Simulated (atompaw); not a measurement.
# PBE PAW (atompaw) dataset for mendelevium, scalar-relativistic all-electron reference.

atompaw 4.2.0.5 input, output lines left out:

```
Md 101
GGA-PBE scalarrelativistic loggrid 2001 logderivrange -7 5 301
7 7 6 5 0 0
7 0 1.75
7 1 0.25
6 2 0
5 3 13
0 0 0
c
c
c
c
c
v
v
c
c
c
c
v
v
c
c
c
v
c
v
3
3.00 2.70 2.90 1.55
n
n
y
0.7
n
y
0.65
n
bloechl sinc
bessel
```

Poles of the logarithmic derivatives, all-electron (AE) and pseudo (PS). s: poles at -4.6, 1.7 (AE) and -4.6, 1.7 (PS) Ry. p: poles at -1.8, 3.6 (AE) and -1.8, 3.7 (PS) Ry. d: poles at 0.9 (AE) and 0.9, 2.4 (PS) Ry. f: poles at -0.4, 3.8 (AE) and -0.4, 4.2 (PS) Ry. Test radius 3.01 bohr.

- Cutoffs needed: 35 Ry and 40 Ry (the cutoffs (Ry, on a coarse ladder) from which the occupation-weighted sum of valence levels, in a spherical-Bessel basis at the reference potential, stays within 10 and 1 mRy of its value at 400 Ry)
- Ghost test: no extra level below or beside the all-electron valence levels (s, p, d, f tested) (spherical-Bessel basis up to 400 Ry, 20 bohr box)
- Lowest eigenvalue of the overlap operator: 0.04 (d channel)
- Overlap eigenvalues printed by atompaw (projector basis): 0.0121, 0.414, 0.97, 2.42, 2.83, 3.23, 12.2, 47
- Share of each valence orbital outside the PAW sphere: 6s 0 %, 7s 69 %, 6p 2 %, 7p 95 %, 6d 63 %, 5f 1 %

Time and hardware: the atompaw run behind this needed 35 s of wall time on one thread (processor not recorded).
